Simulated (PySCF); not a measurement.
Al(F)2(Me)(SH2) (CH5AlF2S), SMILES S.[CH3][Al]([F])[F] (of its parts, which are bonded in the computed structure), neutral, multiplicity 1.

The structure is a stationary point at B3LYP-D3(BJ)/def2-SVP. The structure was generated by enumeration; whether it is a known compound was not checked.

Computed with TDDFT-ωB97X/def2-SVPD (PySCF).

Vertical excitations. The molecule is in vacuum. State labels are in the subgroup Cs.

**Question.** Estimate the UV-visible absorptions. (Estimate from the structure and the level; the computed values follow.)

**Answer.** 
| state | symmetry | energy (eV) | λ (nm) | f | main pairs |
|---|---|---|---|---|---|
| S1 | A" | 6.92 | 179 | 0.000 | HOMO→LUMO+1 47 %, HOMO−1→LUMO+1 47 % |
| S2 | A' | 7.69 | 161 | 0.101 | HOMO→LUMO 66 %, HOMO−1→LUMO 19 % |
| S3 | A' | 8.23 | 151 | 0.121 | HOMO→LUMO+2 49 %, HOMO−1→LUMO 28 %, HOMO→LUMO 8 % |
| S4 | A" | 8.61 | 144 | 0.000 | HOMO→LUMO+1 45 %, HOMO−1→LUMO+1 42 % |
| S5 | A' | 8.77 | 141 | 0.195 | HOMO→LUMO+6 31 %, HOMO→LUMO+5 17 %, HOMO→LUMO+2 13 %, HOMO−1→LUMO 9 % |
| S6 | A' | 9.10 | 136 | 0.319 | HOMO→LUMO+3 58 %, HOMO−1→LUMO 17 % |
| S7 | A" | 9.58 | 129 | 0.017 | HOMO→LUMO+7 36 %, HOMO→LUMO+4 36 % |
| S8 | A' | 9.60 | 129 | 0.032 | HOMO→LUMO+5 26 %, HOMO→LUMO+2 13 %, HOMO→LUMO+6 13 %, HOMO→LUMO 11 % |
| S9 | A' | 9.87 | 126 | 0.130 | HOMO−1→LUMO+3 38 %, HOMO→LUMO+5 14 %, HOMO−1→LUMO+5 7 %, HOMO→LUMO+6 6 % |
| T1 | A" | 6.53 | 190 | 0 | HOMO−1→LUMO+1 51 %, HOMO→LUMO+1 40 % |
| T2 | A' | 7.15 | 173 | 0 | HOMO→LUMO 42 %, HOMO−1→LUMO 25 %, HOMO−1→LUMO+3 10 % |
| T3 | A' | 7.66 | 162 | 0 | HOMO→LUMO+2 28 %, HOMO→LUMO 24 %, HOMO→LUMO+10 12 %, HOMO→LUMO+3 10 % |
| T4 | A' | 8.07 | 154 | 0 | HOMO→LUMO+2 24 %, HOMO→LUMO+6 21 %, HOMO→LUMO+3 12 %, HOMO→LUMO+11 10 % |
Triplets are in the Tamm–Dancoff approximation, which puts them higher than full response would, so one can lie above its singlet here.
